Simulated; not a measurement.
I2+, 51 electrons, occupied as [Kr] 4d10 5s2 5p3. All-electron calculation, scalar-relativistic Kohn-Sham, Wu-Cohen GGA, spin-unpolarised, spherical densities, finite nucleus; Fermi nuclear charge, rms radius 4.75 fm. Program: a radial shooting solver on a logarithmic mesh with Libxc functionals.

Normalised radial functions P(r) = r R(r), r in bohr:

r,3p,5p
0.00174,0.0074,0.0011
0.002358,0.0126,0.0020
0.003195,0.0215,0.0033
0.00433,0.0365,0.0057
0.005869,0.0617,0.0096
0.007954,0.1034,0.0160
0.01078,0.1703,0.0263
0.01461,0.2741,0.0424
0.0198,0.4260,0.0657
0.02683,0.6297,0.0969
0.03637,0.8657,0.1324
0.04929,1.0684,0.1613
0.0668,1.1087,0.1625
0.09053,0.8167,0.1086
0.1227,0.0913,-0.0131
0.1663,-0.9228,-0.1662
0.2254,-1.7656,-0.2469
0.3054,-1.9363,-0.1418
0.4139,-1.3923,0.1352
0.561,-0.6420,0.3664
0.7603,-0.1751,0.2870
1.03,-0.0248,-0.1196
1.396,-0.0015,-0.5749
1.893,0.0000,-0.7767
2.565,0.0000,-0.6400
3.476,0.0000,-0.3346
4.711,0.0000,-0.1077
6.385,0.0000,-0.0183
8.653,0.0000,-0.0014
11.73,0.0000,0.0000

3p: eigenvalue -879.88 eV, 1 radial node at r = 0.126 bohr, <r> = 0.312 bohr, 90 % of the charge inside 0.468 bohr. 5p: eigenvalue -24.554 eV, 3 radial nodes at r = 0.119, 0.361, 0.955 bohr, <r> = 2.20 bohr, 90 % of the charge inside 3.21 bohr.

Time and hardware: the run behind this took 0.11 s on one thread of Arm Neoverse V2. The host was shared with other jobs, which can slow a run.
